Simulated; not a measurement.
Reactions of CH₈ClNSi₂, SMILES `NC([SiH3])[SiH2]Cl`.

Isolated molecules relaxed with PBE0-D4/def2-TZVP; ΔE leaves out vibrations. CCSD(T)/CBS adds triple-zeta CCSD(T) − MP2 to the extrapolated MP2 energy (def2 sets, frozen cores). This one scheme is used for every species. Functionals use def2-TZVPP. For Ge, Se outer-core shells are correlated without core-valence functions, which leaves a few kJ/mol of doubt a bond. Scalar relativity is left out up to krypton. Each species was taken in one conformer, which may not be the lowest.

| reaction | PBE-D4 (eV) | CCSD(T)/CBS(def2) (eV) |
| --- | --- | --- |
| `NC([SiH3])[SiH2]Cl` + `O[SiH](F)[SeH]` → `F[SiH]([SeH])O[SiH3]` + `NC[SiH2]Cl` | -0.92 | -1.13 |
| `NC([SiH3])[SiH2]Cl` + H₂S → `NC(S)[SiH2]Cl` + SiH₄ | 0.36 | 0.39 |
| `NC([SiH3])[SiH2]Cl` + H–F → `FC([SiH3])[SiH2]Cl` + NH₃ | 0.28 | 0.36 |
| `NC([SiH3])[SiH2]Cl` + `[NH2][GeH3]` → `Cl[SiH2][NH][GeH3]` + `NC[SiH3]` | -0.65 | -0.78 |

Largest T1 diagnostic: 0.011, for `FC([SiH3])[SiH2]Cl`.

Wall times of runs on species here: PBE0-D4/def2-TZVP vibrational analysis (11 runs), 1.2 s to 3.3 min each. They ran on 2 to 4 threads of various AMD EPYC, Arm Neoverse and Intel Xeon processors (where recorded). Some shared hosts; development build.
